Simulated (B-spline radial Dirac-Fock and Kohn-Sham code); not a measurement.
# Form factor and incoherent scattering function of Pa⁶⁵⁺

System: protactinium as Pa⁶⁵⁺, configuration [Ar] 3d8.

Calculated with an atomic code on a B-spline grid, using relativistic Hartree-Fock (Dirac-Fock) wave functions, averaged over the configuration. f₀ is the Fourier transform of the spherical electron density, S the Waller-Hartree incoherent function, and s = sin θ/λ.

```tsv
s (Å⁻¹)	f₀	S
0	26.000	0.000
0.04	25.995	0.004
0.05	25.993	0.006
0.06	25.990	0.009
0.07	25.986	0.012
0.09	25.976	0.021
0.11	25.965	0.031
0.13	25.951	0.043
0.17	25.916	0.073
0.2	25.884	0.101
0.25	25.819	0.158
0.31	25.722	0.242
0.38	25.584	0.362
0.46	25.393	0.526
0.57	25.077	0.799
0.7	24.625	1.186
0.86	23.963	1.748
1.06	22.992	2.561
1.3	21.659	3.657
1.6	19.820	5.138
1.97	17.445	7.003
2.42	14.645	9.166
2.98	11.627	11.534
```

f₀ starts at the number of electrons, 26, and has fallen to half at s ≈ 2.73 Å⁻¹. The sum of ⟨r²⟩ over the electrons is 0.3953 bohr².
